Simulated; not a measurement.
Q: These are the eigenvalues of the occupied orbitals of an atom or ion with whole-number occupations (eV). Calculated with a radial shooting solver on a logarithmic mesh with Libxc functionals: non-relativistic Kohn-Sham, LB94 model potential, spin-polarised, spherical densities, point nucleus.

orbital  eigenvalue
1s down   -109433.6
1s up     -109429.9
2s up     -25570.91
2s down   -25543.42
2p up     -25161.33
2p down   -25132.98

Which element is it, and in what charge state? The configuration may be excited. Open shells, if any, are filled with parallel spins first.

A: Z = 92, uranium, charge +83: U83+ in [He] 2s2 2p5. The list shows which subshells hold electrons but not how many an open one holds; the 1s level, -4021.6 hartree, gives Z - s = 89.7 by -(Z - s)^2/2, which with screening narrows Z to a few neighbours, and the depths of the outer levels then fix element, charge and occupations together.

Timing: the calculation behind this took 0.06 s on one thread (processor not recorded).
